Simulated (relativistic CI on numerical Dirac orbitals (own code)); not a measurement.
## At IX: q coefficients and field-shift factors

Computed by Dirac-Coulomb-Breit CI, KLI orbitals optimised for each configuration, derivatives by finite differences, unscaled Slater integrals, QED left out (own radial code, finite nucleus).

Configurations in the expansion (outside the closed core [Kr] 4d10 4f14 5s2): 5p6 5d9, 5p6 5d8 6s, 5p6 5d8 5f, 5p5 5d10, 5p6 5d7 6s2, 5p6 5d8 6p, 5p6 5d7 6s 6p, 5p6 5d8 6d. Levels of other configurations are missing.

With x = (α/α₀)² − 1 an excitation energy changes as ω = ω₀ + qx; K = 2q/ω₀ is the relative enhancement. Terms are leading LS components, so labels can repeat. The field-shift factor is F = δν/δ⟨r²⟩ for the transition from the lowest level.

Lowest level 5p6 5d9 2D_5/2.

```
             Level  ω₀ (cm⁻¹)  q (cm⁻¹)  F (GHz/fm²)
    5p6 5d9 2D_3/2      32926     31680         3.72
 5p6 5d8 6s 4F_9/2     261150   -145500          325
 5p6 5d8 6s 4F_7/2     270905   -139900          316
 5p6 5d8 6s 2D_5/2     277019   -144900          322
 5p6 5d8 6s 2D_3/2     280245   -141400          319
 5p6 5d8 6s 4F_5/2     296394   -112900          326
 5p6 5d8 6s 4F_7/2     297148   -113600          320
 5p6 5d8 6s 4P_1/2     299845   -136800          324
 5p6 5d8 6s 4P_3/2     307633   -112700          328
 5p6 5d8 6s 2F_5/2     309938   -110800          319
 5p6 5d8 6s 2P_3/2     316267   -109800          321
 5p6 5d8 6s 2G_9/2     319153   -114300          323
 5p6 5d8 6s 2G_7/2     320549   -112300          321
 5p6 5d8 6s 2P_1/2     322562   -112000          315
 5p6 5d8 6s 2D_3/2     338469    -84940          325
 5p6 5d8 6s 2F_5/2     340393    -79700          323
 5p6 5d8 6s 2S_1/2     376748    -86050          326
5p6 5d8 6p 4D°_7/2     384672   -117600         53.1
5p6 5d8 6p 2G°_9/2     389289   -116900         52.6
5p6 5d8 6p 2D°_3/2     397936   -119300         54.8
5p6 5d8 6p 2F°_5/2     399618   -116700         53.8
5p6 5d8 6p 4D°_5/2     418083    -84570         55.5
5p6 5d8 6p 4G°_7/2     418569    -85580         55.8
```

At this charge configurations can still be misplaced by up to about 7 % of their energy. Levels and lines within the n = 5 or 6 shells can be off by up to 10 % or somewhat more, and those that change n by about 2 %, since core polarisation is missing.

(1) Which transition from the lowest level has the largest |K|?

Results:

(1) 5p6 5d9 2D_3/2 at 32926 cm⁻¹, K = 1.92.
